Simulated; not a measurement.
Isolated molecules relaxed with PBE0-D4/def2-TZVP; ΔE leaves out vibrations. CBS: MP2 limit from def2 TZ/QZ plus the TZ coupled-cluster correction, frozen cores. This one scheme is used for every species. DFT in def2-TZVPP. B3LYP here is the variant with VWN-RPA as its local correlation; programs differ in this. HSE06 is defined as in plane-wave codes. One conformer a species, not always the lowest.

Reaction (hydrogenolysis of a B–C bond): `CB(Cl)O[SiH3]` + H₂ → `[SiH3]OBCl` + CH₄

```csv
level,ΔE (kJ/mol),difference from CCSD(T)/CBS
LDA (SPW92),-6.8,8.1
PBE-D4,-11.9,3.0
revPBE-D4,-8.1,6.8
BLYP-D4,-15.4,-0.5
r2SCAN-D4,-11.7,3.2
PBE0-D4,-13.7,1.2
B3LYP-D4,-17.3,-2.4
r2SCANh-D4,-12.4,2.5
r2SCAN0-D4,-13.6,1.3
HSE06-D4,-13.9,1.0
BHLYP-D4,-20.4,-5.5
ωB97X-V,-16.0,-1.1
ωB97M-V,-14.1,0.8
B2PLYP,-21.7,-6.8
PBE-QIDH,-16.0,-1.1
PBE,-17.3,-2.4
revPBE,-21.4,-6.5
BLYP,-26.6,-11.7
r2SCAN,-13.3,1.6
PBE0,-18.5,-3.6
r2SCAN0,-15.4,-0.5
HSE06,-18.5,-3.6
BHLYP,-27.2,-12.3
CAM-B3LYP,-23.5,-8.6
LC-ωPBE,-17.9,-3.0
RPA@PBE/def2-TZVPP,-19.2,-4.3
HF/def2-SVP,-35.7,-20.8
MP2/def2-SVP,-16.8,-1.9
CCSD/def2-SVP,-23.6,-8.7
CCSD(T)/def2-SVP,-21.1,-6.2
HF/def2-TZVPP,-36.0,-21.1
MP2/def2-TZVPP,-12.9,2.0
SCS-MP2/def2-TZVPP,-18.9,-4.0
CCSD(T)/def2-TZVPP,-16.8,-1.9
HF/def2-QZVPP,-36.2,-21.3
MP2/def2-QZVPP,-11.9,3.0
SCS-MP2/def2-QZVPP,-18.0,-3.1
HF/CBS(def2),-36.3,-21.4
MP2/CBS(def2),-11.1,3.8
CCSD/CBS(def2),-18.5,-3.6
CCSD(T)/CBS,-14.9,0
```

Q: What do rigid-rotor, harmonic-oscillator terms from PBE0-D4/def2-TZVP frequencies (298.15 K, 1 bar) make of the CCSD(T)/CBS value? (An estimate is asked.)

A: the program gave: ΔZPE = +17.5 kJ/mol, ΔH = -0.9 kJ/mol, ΔS = 15 J/(mol·K), ΔG = -5.3 kJ/mol.

Largest T1 diagnostic among the species: 0.012.

At CCSD(T), def2-SVP lies −6.2 kJ/mol from the extrapolated value and def2-TZVPP −1.9 kJ/mol. The D4 term adds +8.6 kJ/mol with B3LYP and +4.8 kJ/mol with PBE0; it sums over pairs of atoms, weighted by their polarisabilities, and B3LYP, whose exchange is more repulsive, gets the larger term. Leaving LDA and LC-ωPBE aside and taking each functional with its dispersion term where it has one, the values spread over 13.6 kJ/mol, from B2PLYP to revPBE-D4. LDA lies +10.5 kJ/mol from PBE without D4.

CCSD(T)/CBS has its own doubt, a few kJ/mol and more with outer-core shells, so smaller differences from it don't rank the levels.

Wall times of runs on species here (2 to 11 atoms): BLYP-D4/def2-TZVPP single point (4 runs), 0.1 to 3.1 s each on 2 to 4 threads; BHLYP-D4/def2-TZVPP single point (4 runs), 0.1 to 4.9 s each on 2 to 4 threads; r2SCAN0-D4/def2-TZVPP single point (4 runs), 0.15 to 6 s each on 2 to 4 threads; CCSD(T)/def2-QZVPP single point (3 runs), 0.15 to 11 s each on 2 threads, plus one NVIDIA H100 GPU for one of the runs; LC-wPBE/def2-TZVPP single point, 6 s on 2 threads; PBE0-D4/def2-TZVP vibrational analysis (4 runs), 0.15 s to 3.2 min each on 2 to 4 threads. The processor wasn't recorded. Some GPUs were shared, so the times are rough. The program was a development build.
